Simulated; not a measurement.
Question: The polonium ion Po4+, configuration [Xe] 4f14 5d10 6s1 5f1 (not the ground configuration). Calculated with a radial shooting solver on a logarithmic mesh with Libxc functionals: non-relativistic Kohn-Sham, BLYP, spin-polarised, spherical densities, point nucleus; open shells are filled with parallel spins first (spin-orbit coupling, left out, can overturn this in heavy ions); relativity is left out, which matters for an element this heavy. Some entries of the table are withheld. Estimate them.

orbital  occ.  eigenvalue (eV)  <1/r> (bohr^-1)  r(max) (bohr)
1s up       1        -83124.76            83.45        0.01196
1s down     1        -83124.73            83.45        0.01196
2s up       1        -14125.29            19.70        0.06487
2s down     1        -14125.27            19.70        0.06487
2p up       3        -13618.38            19.74        0.05027
2p down     3        -13618.37            19.74        0.05027
3s up       1        -3438.138            7.683         0.1765
3s down     1        -3438.091            7.683         0.1765
3p up       3        -3195.412            7.642         0.1657
3p down     3        -3195.367            7.642         0.1657
3d up       5        -2742.036            7.582         0.1297
3d down     5        -2742.002            7.582         0.1297
4s up       1        -815.1472            3.405         0.3901
4s down     1        -815.1009            3.405         0.3901
4p up       3        -707.4454            3.322         0.3881
4p down     3        -707.3975            3.322         0.3881
4d up       5        -508.0821            3.153         0.3781
4d down     5        -508.0313            3.153         0.3781
4f up       7        -236.4075            2.860         0.3302
4f down     7        -236.3463            2.860         0.3302
5s up       1        -177.0577            1.484         0.8374
5s down     1        -176.8289            1.486         0.8373
5p up       3        -139.6196            1.383         0.8760
5p down     3        -139.3380            1.385         0.8757
5d up       5              (1)            1.140         0.9898
5d down     5              (2)            1.146         0.9881
6s up       1         -49.4164           0.6129          1.914
6s down     0         -48.0692           0.6119          1.911
6p up       0         -39.8411           0.5452            (3)
6p down     0         -38.5594           0.5412            (4)
5f up       1         -23.0338           0.5397          1.906
7s up       0         -22.3887           0.3214          3.938

Answer: 
(1) 5d up eigenvalue (eV): -77.5912
(2) 5d down eigenvalue (eV): -77.0921
(3) 6p up r(max) (bohr): 2.128
(4) 6p down r(max) (bohr): 2.134

The run behind this took 0.27 s of wall time on one thread (processor not recorded).
